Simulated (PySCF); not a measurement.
An unknown gives this computed stick spectrum. Level of theory: PySCF 2.14.0, density-fitted response routines, TDDFT B3LYP/def2-SVPD, vertical, gas phase, core orbitals frozen in the response. Geometries: GFN2-xTB, one conformer each.

```csv
state,λ (nm),f
S1,527.0,0.0004
S2,250.2,0.0007
S3,244.1,0.017
S4,238.1,0.018
S5,213.5,0.0096
S6,209.1,0.024
S7,204.6,0.010
S8,202.0,0.0009
```

Triplets computed (Tamm–Dancoff): 1.92, 4.82, 4.90 eV.

Question: Which structure fits? All have the formula C6H6O2.
A. `CC(=O)c1ccoc1`
B. `C=C(C#CC)OC=O`
C. `C#CCC(=C=O)OC`

Answer: C. Its S1, at 2.35 eV, is the lowest among the candidates; the nearest of the others has S1 at 3.97 eV. S1 is HOMO→LUMO (99%). Löwdin shares by element: HOMO carbon 46% or more, oxygen 43%; LUMO carbon 48% or more, oxygen 38%. At the same level the other candidates give, for their lowest levels:
- `CC(=O)c1ccoc1`: 312 nm (f 0.000); 255 nm (f 0.056); 206 nm (f 0.063); 205 nm (f 0.000); 194 nm (f 0.003); T1 3.49 eV; HOMO -6.94, LUMO -1.59 eV
- `C=C(C#CC)OC=O`: 242 nm (f 0.085); 234 nm (f 0.024); 224 nm (f 0.012); 212 nm (f 0.107); 205 nm (f 0.055); T1 3.43 eV; HOMO -6.81, LUMO -1.30 eV

Conformer computed: `[CH:1]#[C:2][CH2:3][C:4](=[C:5]=[O:6])[O:7][CH3:8]`: C2–C3–C4–C5 -88°, C3–C4–O7–C8 -173°.

Cost: 3 timed runs behind this (TDDFT B3LYP/def2-SVPD; inputs of 14 atoms) took 24 to 33 s of wall time each, on one thread (processor not recorded).
